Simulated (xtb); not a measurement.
xtb input:

```bash
xtb mol.xyz --gfn 1 --opt tight --chrg 2 --uhf 0
```
mol.xyz:
```
2

Hg    -0.00000000    -0.00000000    -1.35891405
Hg     0.00000000     0.00000000     1.35891405
```

### Question
What final total energy does it print?

### Answer
-0.57425 Eh (GFN1-xTB).
